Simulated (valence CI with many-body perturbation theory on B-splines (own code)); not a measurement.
The numbers below are computed, except where a source is named.
# Hyperfine factors and g values of Th XXVI

Level of theory: valence CI with perturbative core correlation (CI+MBPT): five valence electrons over a frozen Dirac-Fock core [Kr] 4d10 4f14, radial functions for each j: 9 s, 9 p, 8 d, 6 f, 3 g, 1 h, with the one-electron correlation potential Σ1 (screened to all orders), the two-electron term Σ2, the three-electron term Σ3, Breit, model QED; selected single and double excitations, second order for the rest (own B-spline code, finite nucleus).

No measured spectrum was set against this ion. As an estimate, levels hold to about 250 cm⁻¹ or 0.2 % of their energy and the worst to 1 %, as in measured heavy ions of charge 2 to 7; those with d or f electrons hold less well. The list stops below the first excitations out of the core.

A/g_I is the dipole constant over the nuclear g factor μ/I (μ in nuclear magnetons, uniformly magnetised nucleus), B/Q the quadrupole constant per barn. Both hold the static response of the core; the bare values leave it out. Large factors of s and p1/2 electrons are usually good to 5 to 10 %; those of open d and f shells near neutrality can be off by tens of per cent, and small factors of p3/2, d and f electrons come from cancelling terms and can be off by a factor of two or in sign, in half-filled shells by more. B is blank for J = 1/2, where it vanishes, and for nearly pure S terms. Energies count from the lowest level.

Levels are named by their leading jj configuration (3d3/2^4 stands for four electrons in 3d with j = 3/2), which in mixed levels can hold well under half, so a name can repeat and another be missing.

```json
{"Level": "(5s^2 5p1/2^2 5p3/2) J=3/2", "E (cm⁻¹)": "0", "g": "1.364", "A/g_I (MHz)": "24700", "A/g_I bare": "22300", "B/Q (MHz/b)": "52400", "B/Q bare": "49400"}
{"Level": "(5s^2 5p1/2 5p3/2^2) J=3/2", "E (cm⁻¹)": "440710", "g": "1.458", "A/g_I (MHz)": "-37700", "A/g_I bare": "-37600", "B/Q (MHz/b)": "7200", "B/Q bare": "6830"}
{"Level": "(5s^2 5p1/2 5p3/2^2) J=5/2", "E (cm⁻¹)": "466090", "g": "1.198", "A/g_I (MHz)": "89300", "A/g_I bare": "84700", "B/Q (MHz/b)": "-128", "B/Q bare": "-102"}
{"Level": "(5s^2 5p1/2 5p3/2^2) J=1/2", "E (cm⁻¹)": "498370", "g": "0.663", "A/g_I (MHz)": "344000", "A/g_I bare": "330000", "B/Q (MHz/b)": "", "B/Q bare": ""}
{"Level": "(5s^2 5p1/2^2 5d3/2) J=3/2", "E (cm⁻¹)": "783430", "g": "0.792", "A/g_I (MHz)": "9660", "A/g_I bare": "9180", "B/Q (MHz/b)": "7180", "B/Q bare": "6130"}
{"Level": "(5s^2 5p1/2^2 5d5/2) J=5/2", "E (cm⁻¹)": "883800", "g": "1.281", "A/g_I (MHz)": "53100", "A/g_I bare": "50500", "B/Q (MHz/b)": "-414", "B/Q bare": "-1140"}
{"Level": "(5s^2 5p3/2^3) J=3/2", "E (cm⁻¹)": "944170", "g": "1.307", "A/g_I (MHz)": "26200", "A/g_I bare": "24100", "B/Q (MHz/b)": "-60000", "B/Q bare": "-56700"}
{"Level": "(5s 5p1/2^2 5p3/2^2) J=5/2", "E (cm⁻¹)": "955710", "g": "1.407", "A/g_I (MHz)": "176000", "A/g_I bare": "167000", "B/Q (MHz/b)": "23800", "B/Q bare": "22400"}
{"Level": "(5s 5p1/2^2 5p3/2^2) J=1/2", "E (cm⁻¹)": "1011500", "g": "2.105", "A/g_I (MHz)": "1000000", "A/g_I bare": "957000", "B/Q (MHz/b)": "", "B/Q bare": ""}
{"Level": "(5s 5p1/2^2 5p3/2^2) J=3/2", "E (cm⁻¹)": "1019500", "g": "1.177", "A/g_I (MHz)": "-160000", "A/g_I bare": "-154000", "B/Q (MHz/b)": "-13100", "B/Q bare": "-12500"}
```

Question: Take the isotope of mass number 229, with I = 5/2, μ = 0.46 μN and Q = 3.11 b. What is the hyperfine structure of (5s^2 5p1/2 5p3/2^2) J=5/2?

Answer: From the table A = 16400 MHz, B = -399 MHz. Shifts from the centre of gravity in MHz: F = 0: -144000, F = 1: -127000, F = 2: -94300, F = 3: -45000, F = 4: 20600, F = 5: 102000.

Run time: the calculation behind this took 2 min (wall time) on one thread of Arm Neoverse V2. The host was shared, so the time is rough.
